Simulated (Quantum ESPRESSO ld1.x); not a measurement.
Values are calculated unless marked as measured or tabulated.
Input file for ld1.x (Quantum ESPRESSO 7.5):

```
 &input
    zed=87.0,
    iswitch=1,
    rel=0,
    dft='SLA-VWN',
    config='[He] 2s0 2p0',
    prefix='ld1',
    max_out_wfc=37,
    file_charge='ld1.rho',
 /
```

Command: `OMP_NUM_THREADS=1 ld1.x < ld1.in > ld1.out`

Output (excerpt):

```
     Program LD1 v.7.5 starts

     --------------------------- All-electron run ----------------------------

     atomic number is 87.00
     dft =SLA-VWN   lsd =0 sic =0 latt =0  beta=0.20 tr2=1.0E-14
     Exchange-correlation= SLA-VWN
                           (   1   2   0   0   0   0   0)
     mesh =2009 r(mesh) =  99.29467 a.u. xmin = -7.00 dx = 0.00800
     1 Ry =  13.60569312 eV

     n l     nl                  e(Ry)          e(Ha)          e(eV)
     1 0     1S 1( 2.00)     -7414.6267     -3707.3133   -100881.1353
     2 0     2S 1( 0.00)     -1828.6949      -914.3474    -24880.6616
     2 1     2P 1( 0.00)     -1819.9471      -909.9736    -24761.6419

     final scf error:  5.8E-16 reached in   7 iterations

     Etot =  -15014.737372 Ry,   -7507.368686 Ha, -204285.909002 eV

     Ekin =   15014.195926 Ry,    7507.097963 Ha,  204278.542256 eV
     Encl =  -30151.898427 Ry,  -15075.949213 Ha, -410237.477071 eV
     Eh   =     216.472712 Ry,     108.236356 Ha,    2945.261284 eV
     Exc  =     -93.507582 Ry,     -46.753791 Ha,   -1272.235470 eV
```

Run on one thread of a shared host, so times are rough (Intel(R) Xeon(R) Processor @ 2.60GHz): 0.37 s of CPU time, 0.69 s wall, 7 iterations on 2009 mesh points.
